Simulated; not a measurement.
Relaxation of the cluster Ge₂C₅ with RKS r2SCAN-D4/def2-SVP.

```sh
$ dft run in.yaml --threads 4 --pin off --events-out ev --progress --plain --max-ram 4787MiB
```

```yaml
crystal:
  periodic: [false, false, false]
  atoms:
    - {symbol: Ge, position_ang: [-0.963450, -0.970720, -1.538040]}
    - {symbol: Ge, position_ang: [1.813830, 1.315310, 1.361700]}
    - {symbol: C, position_ang: [0.234890, 0.444850, 0.994330]}
    - {symbol: C, position_ang: [0.838850, -0.099870, -1.497320]}
    - {symbol: C, position_ang: [0.919760, 0.337040, -0.304230]}
    - {symbol: C, position_ang: [-0.956260, -0.195270, 0.780190]}
    - {symbol: C, position_ang: [-1.887610, -0.831340, 0.203370]}
basis:
  gaussian: {orbitals: def2-SVP}
hamiltonian: {xc: r2scan, dispersion: d4}
scf: {lower_state_search: "off"}
output: {orbitals: {seedname: orbitals}}
relax: {f_tol: 0.02, max_steps: 100}
```

Hardware: 4 threads of Arm Neoverse V1 on a shared host. Wall time 22 s.

Positions (Å) and forces (eV/Å) at steps 1, 2, 3, 4, 5, 6, 7, 8, 9 of 9:

```xyz
7
step=1 energy=-118192.6138 eV
Ge   -0.963   -0.971   -1.538   -0.219   -0.072    0.104
Ge    1.814    1.315    1.362   -0.001    0.012    0.032
C     0.235    0.445    0.994    0.420    0.101   -0.274
C     0.839   -0.100   -1.497    0.355   -0.286   -1.369
C     0.920    0.337   -0.304    0.348    0.594    1.279
C    -0.956   -0.195    0.780   -0.013    0.155    0.464
C    -1.888   -0.831    0.203   -0.890   -0.504   -0.237
7
step=2 energy=-118192.6676 eV
Ge   -0.962   -0.964   -1.517   -0.041    0.041    0.181
Ge    1.811    1.315    1.365   -0.028   -0.009    0.008
C     0.235    0.440    0.982    0.053   -0.058   -0.237
C     0.865   -0.094   -1.519    0.163   -0.103   -0.543
C     0.937    0.344   -0.310    0.121    0.227    0.510
C    -0.969   -0.200    0.784    0.050    0.072    0.134
C    -1.917   -0.841    0.216   -0.318   -0.170   -0.052
7
step=3 energy=-118192.6912 eV
Ge   -0.946   -0.939   -1.467    0.093    0.056    0.039
Ge    1.795    1.308    1.363   -0.031   -0.015   -0.003
C     0.229    0.427    0.954   -0.103   -0.035    0.047
C     0.906   -0.085   -1.550   -0.046   -0.037   -0.049
C     0.957    0.348   -0.324   -0.089   -0.042    0.001
C    -0.987   -0.208    0.784    0.193    0.084   -0.023
C    -1.955   -0.851    0.239   -0.017   -0.011   -0.011
7
step=4 energy=-118192.6930 eV
Ge   -0.938   -0.934   -1.461    0.045    0.030    0.009
Ge    1.792    1.305    1.362    0.017    0.008   -0.003
C     0.227    0.426    0.954   -0.022    0.005    0.042
C     0.905   -0.086   -1.554    0.016    0.014    0.029
C     0.953    0.346   -0.325   -0.078   -0.060   -0.066
C    -0.985   -0.207    0.785    0.003   -0.013   -0.040
C    -1.955   -0.850    0.240    0.019    0.016    0.028
7
step=5 energy=-118192.6938 eV
Ge   -0.931   -0.920   -1.458   -0.001   -0.031    0.000
Ge    1.790    1.307    1.357    0.005   -0.004   -0.006
C     0.224    0.426    0.955    0.081    0.035    0.033
C     0.911   -0.091   -1.557    0.046    0.040   -0.007
C     0.947    0.340   -0.327   -0.067   -0.030   -0.009
C    -0.985   -0.209    0.786   -0.055   -0.022   -0.013
C    -1.955   -0.853    0.242   -0.009    0.012    0.002
7
step=6 energy=-118192.6942 eV
Ge   -0.930   -0.921   -1.458    0.020   -0.017    0.001
Ge    1.790    1.308    1.361    0.036    0.012   -0.003
C     0.228    0.426    0.953   -0.053    0.001    0.120
C     0.914   -0.089   -1.560    0.015    0.024   -0.003
C     0.938    0.336   -0.327    0.017   -0.025   -0.111
C    -0.985   -0.207    0.789   -0.041   -0.017   -0.016
C    -1.953   -0.852    0.242    0.007    0.021    0.011
7
step=7 energy=-118192.6948 eV
Ge   -0.919   -0.925   -1.452   -0.031    0.000   -0.006
Ge    1.792    1.304    1.357   -0.005   -0.006   -0.013
C     0.225    0.423    0.957    0.031    0.042    0.042
C     0.915   -0.083   -1.565    0.030    0.003    0.000
C     0.932    0.334   -0.330    0.008   -0.005   -0.015
C    -0.988   -0.207    0.791   -0.025   -0.017    0.007
C    -1.957   -0.848    0.242   -0.009   -0.018   -0.014
7
step=8 energy=-118192.6947 eV rejected
Ge   -0.918   -0.921   -1.452   -0.013   -0.004   -0.001
Ge    1.793    1.302    1.346    0.056    0.041    0.044
C     0.223    0.426    0.962   -0.090   -0.046   -0.016
C     0.919   -0.083   -1.562    0.007    0.008    0.019
C     0.930    0.334   -0.325    0.004   -0.020   -0.063
C    -0.990   -0.208    0.791    0.033    0.022    0.019
C    -1.957   -0.851    0.240    0.003   -0.002   -0.002
7
step=9 energy=-118192.6950 eV
Ge   -0.922   -0.921   -1.454   -0.005   -0.006    0.003
Ge    1.792    1.306    1.355    0.000   -0.005   -0.006
C     0.225    0.425    0.959    0.001    0.003    0.007
C     0.918   -0.085   -1.564    0.008    0.008    0.006
C     0.931    0.332   -0.328    0.005    0.001   -0.010
C    -0.988   -0.208    0.792   -0.016   -0.008   -0.001
C    -1.956   -0.850    0.241    0.007    0.006    0.001
```

The restricted singlet is unstable towards broken spin symmetry in Hartree–Fock (as tested in another run); at r2SCAN-D4/def2-SVP this wasn't settled. Another isomer (singlet) lies 0.40 eV lower at PBE0-D4/def2-TZVP; other spin states weren't run for this one.
